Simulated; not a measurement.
A set of 12 reactions (substitution), with CCSD(T)/CBS values in kJ/mol:

| reaction | ΔE |
| --- | --- |
| `CC#[C][GeH2][OH]` + `N=C1O[SiH]1O` → `CO[SiH]1OC1=N` + `C#[C][GeH2][OH]` | 81.7 |
| `N=CC(N)=O` + HI → `N=CI` + `NC=O` | 41.4 |
| `C#C[CH](C)[SnH3]` + H–F → `C#CC(C)F` + `[SnH4]` | 73.6 |
| `C=C(F)[NH][AlH2]` + `C[SiH2]O` → `C=C(F)O[SiH2]C` + `[NH2][AlH2]` | 16.3 |
| `C=CC(=C)Cl` + HI → `C=CC(=C)I` + HCl | -15.9 |
| `CCCCC` + `O[SiH3]` → `CCCO[SiH3]` + `CC` | 40.9 |
| `CC(F)(F)Cl` + H–F → `FC(F)(F)Cl` + CH₄ | 30.5 |
| `C=C(Cl)S[SiH3]` + H–F → `C=C(F)S[SiH3]` + HCl | 19.3 |
| `COCC=O` + `N[SiH](O)Br` → `CN[SiH](O)Br` + `O=CCO` | -15.2 |
| `BCSCF` + `BNC` → `BN(C)CF` + `BCS` | 3.2 |
| `FC(F)(Cl)C(F)(F)Cl` + H–F → `FC(F)(F)Cl` + `FC(F)Cl` | 0.3 |
| `C[Si]1(Cl)[SiH2][SiH2]1` + `CC=N` → `C/C=N/C` + `Cl[SiH]1[SiH2][SiH2]1` | 63.6 |

Program: an electronic-structure code. Geometries: PBE0-D4/def2-TZVP. ΔE: electronic, gas phase. CBS: MP2 limit from def2 TZ/QZ plus the TZ coupled-cluster correction, frozen cores. This one scheme is used for every species. Functionals use def2-TZVPP. def2 core potentials past Kr. For Br, Ge, I, Sn outer-core shells are correlated without core-valence functions, which leaves a few kJ/mol of doubt a bond. Scalar relativity is left out up to krypton. Each species was taken in one conformer, which may not be the lowest.

(1) Give the mean, mean absolute and largest difference (level minus CCSD(T)/CBS, kJ/mol) for: PBE-D4, ωB97X-V, ωB97M-V, B2PLYP, PBE, r2SCAN, HF/def2-TZVPP, SCS-MP2/def2-TZVPP, CCSD/def2-TZVPP, CCSD(T)/def2-TZVPP, HF/def2-QZVPP, HF/CBS(def2), MP2/CBS(def2), CCSD/CBS(def2). (Best estimate.)

The largest T1 diagnostic in the set is 0.016, for `NC=O` (customary mark 0.02).

CCSD(T)/CBS is a level of theory with its own doubt, and the functionals carry their triple-zeta basis error, so these figures describe this set and don't rank the functionals.

## Answers

(1) The calculation gave: 
| level | mean | mean absolute | largest |
| --- | --- | --- | --- |
| PBE-D4 | -4.9 | 8.7 | -16.5 |
| ωB97X-V | -6.1 | 9.4 | -27.3 |
| ωB97M-V | -4.6 | 7.6 | -22.7 |
| B2PLYP | -5.9 | 8.2 | -21.3 |
| PBE | -6.8 | 11.7 | -24.8 |
| r2SCAN | -6.1 | 10.0 | -24.8 |
| HF/def2-TZVPP | -11.8 | 18.3 | -46.6 |
| SCS-MP2/def2-TZVPP | -2.4 | 3.0 | -8.3 |
| CCSD/def2-TZVPP | -3.9 | 6.1 | -14.8 |
| CCSD(T)/def2-TZVPP | -3.0 | 4.3 | -10.5 |
| HF/def2-QZVPP | -12.0 | 18.1 | -45.7 |
| HF/CBS(def2) | -12.0 | 18.1 | -45.6 |
| MP2/CBS(def2) | 4.5 | 7.0 | 19.1 |
| CCSD/CBS(def2) | -0.9 | 1.9 | -4.3 |

Wall-clock times of runs on species here (2 to 17 atoms): PBE-D4/def2-TZVPP single point (42 runs), 0.2 to 6.5 s each on 2 to 4 threads, plus one NVIDIA H100 GPU for 3 of the runs; B97M-V/def2-TZVPP single point (28 runs), 0.45 to 19 s each on 2 to 4 threads, plus one NVIDIA H100 GPU for one of the runs; MP2/def2-QZVPP single point (33 runs), 4.3 to 34 s each on 2 to 4 threads, plus one NVIDIA H100 GPU for 5 of the runs; CCSD(T)/def2-TZVPP single point (42 runs), 0.25 s to 12 min each on 2 to 4 threads, plus one NVIDIA H100 GPU for 5 of the runs. They ran on various AMD EPYC, Arm Neoverse and Intel Xeon processors (where recorded). Some hosts and some GPUs were shared, and the program was a development build.
